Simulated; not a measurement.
Consider the cleavage of the Si–Ga bond: `C[Si](C)(F)[GaH2]` + H–F → `C[Si](C)(F)F` + `[GaH3]`.

Calculated with an electronic-structure code (gas phase, PBE0-D4/def2-TZVP geometries, no zero-point term in ΔE). CBS: MP2 limit from def2 TZ/QZ plus the TZ coupled-cluster correction, frozen cores. This one scheme is used for every species. DFT in def2-TZVPP. For Ga outer-core shells are correlated without core-valence functions, which leaves a few kJ/mol of doubt a bond. Scalar relativity is left out up to krypton.

```tsv
species	r2SCAN0 energy (Eh)
`C[Si](C)(F)[GaH2]`	-2395.19826
H–F	-100.43389
`C[Si](C)(F)F`	-569.11730
`[GaH3]`	-1926.57959
```

Q: Work out ΔE.

A: ΔE = (-569.11730) + (-1926.57959) − (-2395.19826) − (-100.43389) = -0.06474 Eh = -170.0 kJ/mol. CCSD(T)/CBS gives -158.2 kJ/mol.

Largest T1 diagnostic among the species: 0.013.

Leaving LDA and LC-ωPBE aside and taking each functional with its dispersion term where it has one, the values, not all of them listed here, spread over 41.2 kJ/mol, from B97M-V to revPBE-D4. LDA lies −5.6 kJ/mol from PBE without D4. From BLYP to BHLYP (50 % exact exchange), in def2-TZVPP and without D4, ΔE moves by −17.2 kJ/mol. The D4 term adds +8.6 kJ/mol with B3LYP and +5.0 kJ/mol with PBE0; it sums over pairs of atoms, weighted by their polarisabilities, and B3LYP, whose exchange is more repulsive, gets the larger term.

B3LYP here is the variant with VWN-RPA as its local correlation; programs differ in this.

Wall-clock times of runs on species here (2 to 13 atoms): revPBE-D4/def2-TZVPP single point (4 runs), 0.15 to 3.1 s each on 2 to 4 threads, plus one NVIDIA H100 GPU for one of the runs; PBE0-D4/def2-TZVP vibrational analysis (4 runs), 1.2 s to 2 min each on 2 to 4 threads, plus one NVIDIA H100 GPU for one of the runs. They ran on AMD EPYC 7R13 or Arm Neoverse V2 (where recorded). Some hosts and some GPUs were shared with other jobs. The program was a development build.
